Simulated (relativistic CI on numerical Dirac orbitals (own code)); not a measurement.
## Hyperfine structure of Ac5+, mass number 227

Computed by Dirac-Coulomb-Breit CI, KLI orbitals optimised for each configuration, QED by a radiative potential, valence Slater integrals scaled by 0.85, P86 correlation energy added to each configuration (own radial code, finite nucleus).

Configurations in the expansion (outside the closed core [Xe] 4f14 5d10): 6s2 6p4, 6s 6p5, 6s2 6p3 6d, 6s2 6p3 5f, 6p6, 6s2 6p3 6f, 6s 6p4 6d, 6s2 6p3 7s, 6s2 6p3 6g, 6s2 6p2 5f 6d, 6s2 6p3 7p, 6s 6p4 6f, 6s2 6p2 6d2, 6s2 6p 6d3, 6s2 6p 5f 6d2, 6s2 6p 6d2 6f, 6s 6p2 6d3, 6s2 6p 6d2 7s. Double excitations out of closed p, d and f shells are left out; levels of such configurations are missing from the list, as are those of other unlisted configurations, and high levels can miss mixing partners. These lack a partner that the ground configuration has and come out too high: 6s2 6p3 6g, 6s2 6p3 7p, 6s 6p4 6f.

Nuclear spin I = 3/2, μ = 1.1 μN, Q = 1.74 b (tables of Stone and Pyykkö). The electronic factors are computed for point nuclear moments, without core polarisation or the Bohr-Weisskopf and QED corrections.

| Level | E (eV) | A (MHz) | B (MHz) |
| --- | --- | --- | --- |
| 6s2 6p4 3P_2 | 0.0000 | 2633 | 3770 |
| 6s2 6p4 3P_1 | 7.3852 | -5564 | -6450 |
| 6s2 6p4 1D_2 | 8.2482 | 10860 | -16800 |

Levels with J = 0, under 50 % of one LS term, or S terms without an open s electron are left out. Small factors come from cancelling terms and can be off by tens of per cent or more.

At this charge configurations can still be misplaced by up to about 7 % of their energy. Levels and lines within the n = 5 or 6 shells can be off by up to 10 % or somewhat more, and those that change n by about 2 %, since core polarisation is missing. Levels that differ in their count of f electrons can be misplaced by several ten thousand cm⁻¹, since the correlation energy of f electrons is missing or only estimated; rates across such gaps can be off by orders of magnitude.

(1) Give the hyperfine levels of 6s2 6p4 3P_1 relative to its centre of gravity.

Answers

(1) With K = F(F + 1) − I(I + 1) − J(J + 1), E = AK/2 + B[¾K(K + 1) − I(I + 1)J(J + 1)]/[2I(2I − 1)J(2J − 1)]: F = 1/2: 5849, F = 3/2: 12010, F = 5/2: -9959 MHz.

LS names give the leading component of a level, which can be under half, so a name can repeat, a term be missing and a line seem to break the LS rules.

Run time: the calculation behind this took 2.1 s on one thread of Intel Xeon 6975P-C (Granite Rapids). The host was shared with other jobs, which can slow a run.
